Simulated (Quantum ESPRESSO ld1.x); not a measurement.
Results of a calculation; reference values are marked as such.
Neutral mendelevium, 101 electrons, occupied as [Rn] 5f11.5 6d2 7s1.5 (fractional occupations, a model configuration). Level of theory: Dirac Kohn-Sham, PBEsol, spin-unpolarised, spherical densities, point nucleus; open shells fill j = l - 1/2 first (ld1.x of Quantum ESPRESSO 7.5).

Normalised radial functions P(r) = r R(r) (large component), r in bohr:

r           6p1/2
0.001523   0.0285
0.002114   0.0379
0.002911   0.0505
0.004009   0.0677
0.005521   0.0907
0.007604   0.1201
0.01047    0.1542
0.01442    0.1867
0.01986    0.2021
0.02757    0.1734
0.03796    0.0742
0.05228   -0.0936
0.072     -0.2510
0.09915   -0.2389
0.1365     0.0353
0.188      0.3516
0.2589     0.2544
0.3595    -0.3002
0.495     -0.5395
0.6817     0.0312
0.9388     0.8123
1.293      1.0099
1.78       0.6612
2.452      0.2591
3.377      0.0592
4.687      0.0065
6.455      0.0003
8.89       0.0000
12.24      0.0000

6p1/2: eigenvalue -42.327 eV, 4 radial nodes at r = 0.0442, 0.132, 0.305, 0.674 bohr, <r> = 1.35 bohr, 90 % of the charge inside 1.94 bohr.

The calculation behind this took 3 s of wall time on one thread (processor not recorded).
